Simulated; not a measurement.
Values are calculated unless marked as measured or tabulated.
Q: Excited configurations of Pu LXXXIX: one electron is placed in a higher orbital outside [He] 2s2 2p1. The ground configuration is [He] 2s2 2p2. Level of theory: scalar-relativistic Kohn-Sham, PBE, spin-unpolarised, spherical densities, finite nucleus; Fermi nuclear charge, rms radius 5.8948 fm (a radial shooting solver on a logarithmic mesh with Libxc functionals). Excitation = E - E(ground); binding = E(ion) - E, where the ion is the core of charge +89; n* = 89/sqrt(2 binding) in atomic units. These energies are relativistic, and a one-electron ion of charge +89 with no core already has n* below n in this formula (scalar-relativistic equation, point nucleus: 3s 2.817, 3p 2.912, 5d 4.946, 6s 5.788, 6p 5.884, 7s 6.784, 7p 6.880, 7f 6.962). The quantum defect is therefore taken as that value minus n*, so that it holds no relativistic shift of the bare ion.

outer orbital  excitation (eV)  binding (eV)     n*  quantum defect  eigenvalue (eV)  <r> (bohr)
3s                     15403.3       14090.4  2.766           0.051         -14008.2      0.1284
3p                     16549.0       12944.7  2.885           0.026         -12861.9      0.1286
5d                       25067        4426.2  4.934           0.012          -4401.7      0.3761
6s                       26214        3279.2  5.733           0.055          -3263.5      0.5534
7s                       27113        2381.2  6.728           0.056          -2369.9      0.7623
7p                       27196        2297.3  6.849           0.031          -2286.2      0.7790
7f                       27265        2228.3  6.954           0.008          -2216.5      0.7473

Estimate the row for 6p.

A: excitation (eV) 26349; binding (eV) 3144.4; n* 5.854; quantum defect 0.030; eigenvalue (eV) -3129.0; <r> (bohr) 0.5659. The Delta-SCF ionisation energy is 29494 eV (NIST Atomic Spectra Database: 32800 eV, theoretical). Self-interaction in the functional shifts the binding energies and quantum defects, so they are the method's values and not measured ones. Spin polarisation and multiplet splitting are left out, so open shells lie too high by an amount that depends on their filling. Spin-orbit splitting is averaged out at the scalar-relativistic level.

Beside tabulated values, note that spin-unpolarised runs miss the spin-polarisation part of the exchange energy of open shells, and scalar-relativistic runs lack spin-orbit coupling.

Run times: 10 timed runs behind this took 0.05 to 0.07 s of wall time each (median 0.07 s), on one thread (processor not recorded).
